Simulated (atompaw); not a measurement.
**Before and after: PAW (atompaw) potential for Cm (Z = 96)**

atompaw 4.2.0.5 input, output lines left out:

```
Cm 96
GGA-PBE scalarrelativistic loggrid 2001 logderivrange -2 5 176
7 7 6 5 0 0
7 1 0
6 2 1
5 3 7
0 0 0
c
c
c
c
c
c
v
c
c
c
c
c
v
c
c
c
v
c
c
2
3.00 2.60 2.70 2.90
y
0.6
n
y
0.25
n
y
0.95
n
custom polynom2 7 10 vanderbiltortho sinc
3 1 troulliermartins
3.00
3.00
3.00
3.00
3.00
3.00
```

Change: core [Xe] 4f14 5d10, valence charge 18; reference 5f7 6s2 6p6 6d1 7s2 7p0; waves now 6s (bound): rc 1.80 bohr; 7s (bound): rc 2.90 bohr; 6p (bound): rc 2.60 bohr; 7p (bound): rc 2.40 bohr; 6d (bound): rc 2.90 bohr; 6d channel at 4.9 Ry: rc 2.90 bohr; 5f (bound): rc 2.90 bohr; 5f channel at 3.65 Ry: rc 2.90 bohr; local potential troulliermartins scheme with l = 4 at 1 Ry, radius 2.45 bohr; core correction smooth core density matched at 1.75 bohr; augmentation sinc compensation charge, radius 2.85 bohr; PAW radius 2.90 bohr; waves and projectors: custom polynom2 7 10 vanderbiltortho.

Cutoffs: the cutoffs (Ry, on a coarse ladder) from which the occupation-weighted sum of valence levels, in a spherical-Bessel basis at the reference potential, stays within 10 and 1 mRy of its value at 400 Ry; they do not see the model core or the augmentation charge, which bear on the density cutoff.

Q: What does the change do?

A: The potential gets harder (10 Ry and 21 Ry → 35 Ry and 80 Ry); the bound ghosts move from p, s to p. The added semicore shells are compact, so their waves need more plane waves. Several settings change at once here, so the effects cannot be laid on one of them.

```
                            quantity                    base                         changed
                       cutoff, loose                   10 Ry                           35 Ry
                       cutoff, tight                   21 Ry                           80 Ry
                        bound ghosts                    s, p                               p
lowest overlap eigenvalue by channel  s 0.13, p 0.73, d 0.88  s 0.30, p 1.00, d 0.80, f 1.00
```

 A true bound ghost makes a file unfit for plane-wave use even where its test errors are small: the radial tests pick states by their node count and pass the ghost by. The cutoffs see the waves, projectors and local potential, not the compensation charge or the core.

Of two timed runs behind this, the shorter took 22 s of wall time and the longer 23 s, on one thread (processor not recorded).
